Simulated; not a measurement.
Results of a calculation; reference values are marked as such.
All-electron atom: Th2+ in [Rn] 5f1 6d1. Code: a radial shooting solver on a logarithmic mesh with Libxc functionals. Model: Dirac Kohn-Sham, PBEsol, spin-unpolarised, spherical densities, point nucleus; open shells fill j = l - 1/2 first.

Radial electron density D(r) = 4 pi r^2 rho(r):

| r (bohr) | D(r) (e/bohr) |
|---|---|
| 0.002616 | 65.69 |
| 0.00307 | 77.01 |
| 0.003574 | 88.42 |
| 0.004194 | 100.7 |
| 0.004883 | 111.9 |
| 0.005684 | 122.0 |
| 0.00667 | 130.6 |
| 0.007765 | 136.0 |
| 0.00904 | 138.0 |
| 0.01061 | 136.5 |
| 0.01235 | 132.3 |
| 0.01438 | 126.8 |
| 0.01687 | 122.1 |
| 0.01964 | 121.4 |
| 0.02287 | 126.4 |
| 0.02683 | 138.0 |
| 0.03124 | 152.8 |
| 0.03637 | 166.4 |
| 0.04268 | 173.2 |
| 0.04968 | 169.2 |
| 0.05784 | 156.9 |
| 0.06788 | 143.4 |
| 0.07902 | 139.5 |
| 0.09273 | 148.8 |
| 0.108 | 162.6 |
| 0.1257 | 166.6 |
| 0.1475 | 150.7 |
| 0.1717 | 123.7 |
| 0.1999 | 103.8 |
| 0.2346 | 103.8 |
| 0.2731 | 115.2 |
| 0.3179 | 117.9 |
| 0.373 | 100.0 |
| 0.4343 | 72.48 |
| 0.5056 | 50.38 |
| 0.5933 | 39.77 |
| 0.6907 | 36.10 |
| 0.8041 | 31.37 |
| 0.9436 | 23.69 |
| 1.098 | 16.72 |
| 1.279 | 12.15 |
| 1.501 | 9.465 |
| 1.747 | 7.503 |
| 2.05 | 5.321 |
| 2.387 | 3.331 |
| 2.779 | 1.801 |
| 3.261 | 0.8183 |
| 3.796 | 0.3482 |
| 4.419 | 0.1362 |
| 5.186 | 0.04520 |
| 6.037 | 0.01329 |
| 7.028 | 0.003037 |
| 8.248 | 0.0004532 |

D(r) has 4 maxima, at r = 0.00919, 0.0434, 0.121, 0.303 bohr, and minima at 0.0186, 0.0765, 0.217 bohr, inside which lie 2.05, 10.90, 30.20 electrons.

Timing: the calculation behind this needed 0.25 s of wall time on one thread of Arm Neoverse V1. The host was shared, so the time is rough.
